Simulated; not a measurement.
Program: an electronic-structure code.

The input (input.yaml):

```yaml
crystal:
  periodic: [false, false, false]
  atoms:
    - { symbol: C, position_ang: [0.396947, 0.01569, -1.897934] }
    - { symbol: Si, position_ang: [0.705908, -0.818957, -0.396885] }
    - { symbol: S, position_ang: [-0.725869, -0.954435, 1.193952] }
    - { symbol: O, position_ang: [-0.355219, 0.372102, 2.129015] }
    - { symbol: H, position_ang: [0.834926, 0.269561, -2.853688] }
    - { symbol: H, position_ang: [-0.856693, 1.116041, 1.825541] }
magnetization:
  spin_polarized: true
basis:
  gaussian: { orbitals: def2-SVP }
hamiltonian:
  xc: hf
neb:
  order_check: false
  images: 9
  f_tol: 0.03
  max_iterations: 8
  initial_path: linear
  final_atoms:
    - { symbol: C, position_ang: [-0.90662409, 0.03484657, -2.09094733] }
    - { symbol: Si, position_ang: [0.39983224, -0.68585209, -1.01218255] }
    - { symbol: S, position_ang: [-0.18711542, -0.98190871, 1.03774086] }
    - { symbol: O, position_ang: [-0.05753788, 0.5774347, 1.61888424] }
    - { symbol: H, position_ang: [1.66230904, 0.06736742, -1.14391453] }
```

Run as:

```bash
$ dft run input.yaml --threads 1 --pin off --max-ram 2048MiB --backend cpu --events-out ev --progress --plain --runs-dir out
```

Q: Does this input run?

A: The input was rejected before any iteration.

```
Error: invalid value for `neb.final_atoms`: lists 5 atoms but crystal.atoms has 6 — the final endpoint must contain the same atoms in the same order
```

Run time: the run behind this (6 atoms in its input) lasted 0.03 s of wall time on one thread of Arm Neoverse V1. The host was shared, so the time is rough. The program was a development build.
